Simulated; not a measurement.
`CO[SiH2][GeH3]` + H₂Se → `CO[SiH2][SeH]` + GeH₄ at 500 K and 1 bar (cleavage of the Si–Ge bond).

Computed with an electronic-structure code on PBE0-D4/def2-TZVP structures; ΔE is electronic, products minus reactants. CCSD(T)/CBS is the MP2 limit (def2-TZVPP, def2-QZVPP) plus CCSD(T) − MP2 in def2-TZVPP, frozen cores. For Ge, Se outer-core shells are correlated without core-valence functions, which leaves a few kJ/mol of doubt a bond. Scalar relativity is left out up to krypton. Each species was taken in one conformer, which may not be the lowest.

| species | CCSD(T)/CBS energy (Eh) | H − E (kJ/mol) | S (J/(mol·K)) |
| --- | --- | --- | --- |
| `CO[SiH2][GeH3]` | -2483.24690 | 269.0 | 447.7 |
| H₂Se | -2401.89790 | 53.1 | 237.8 |
| `CO[SiH2][SeH]` | -2806.67109 | 223.3 | 421.0 |
| GeH₄ | -2078.49493 | 99.4 | 244.6 |

H − E and S are ideal-gas, rigid-rotor, harmonic terms from PBE0-D4/def2-TZVP, for one conformer and one mirror image of each species. 1 Eh = 2625.50 kJ/mol, R = 8.31446 J/(mol·K).

Question: By hand: ΔE, ΔH, ΔS and ΔG.

Answer: ΔE = (-2806.67109) + (-2078.49493) − (-2483.24690) − (-2401.89790) = -0.02122 Eh = -55.7 kJ/mol. Δ(H − E) = 223.3 + 99.4 − 269.0 − 53.1 = 0.6, so ΔH = -55.1 kJ/mol. ΔS = 421.0 + 244.6 − 447.7 − 237.8 = -19.9 J/(mol·K). ΔG = -55.1 − 500 × (-19.9)/1000 = -45.2 kJ/mol.

Question: By hand: the equilibrium constant, and the temperature at which ΔG would vanish if ΔH and ΔS stayed fixed.

Answer: log₁₀ K = −ΔG/(RT ln 10) = 4.7. ΔG = 0 at ΔH/ΔS = 2769 K, far beyond where these terms or the molecules hold.

ΔH outweighs TΔS. A doubt of 5 kJ/mol in ΔE shifts log₁₀ K by 0.5 here. Other conformers and mirror images would add mixing entropy, several J/(mol·K) or more a flexible species. Modes under 60 cm⁻¹, often nearly free rotors, make the harmonic entropy too high. These are equilibria of isolated gas molecules and say nothing of rates. Largest T1 diagnostic: 0.012 (customary marks: 0.02 for closed shells, 0.045 for open ones).

Wall-clock times of runs on species here (3 to 12 atoms): PBE0-D4/def2-TZVPP single point (4 runs), 0.56 to 3.7 s each on 2 to 4 threads; PBE0-D4/def2-TZVP relaxation (4 runs), 2.5 to 44 s each on 2 to 4 threads; CCSD(T)/def2-QZVPP single point (2 runs), 7.5 to 33 s each on 2 threads; MP2/def2-QZVPP single point (2 runs), 20 to 29 s each on 4 threads; CCSD(T)/def2-TZVPP single point (4 runs), 1.4 s to 3.8 min each on 2 to 4 threads; PBE0-D4/def2-TZVP vibrational analysis (4 runs), 4.5 s to 2.8 min each on 2 to 4 threads. They ran on AMD EPYC 7R13 or Arm Neoverse V1 (where recorded). Some hosts were shared, and the program was a development build.
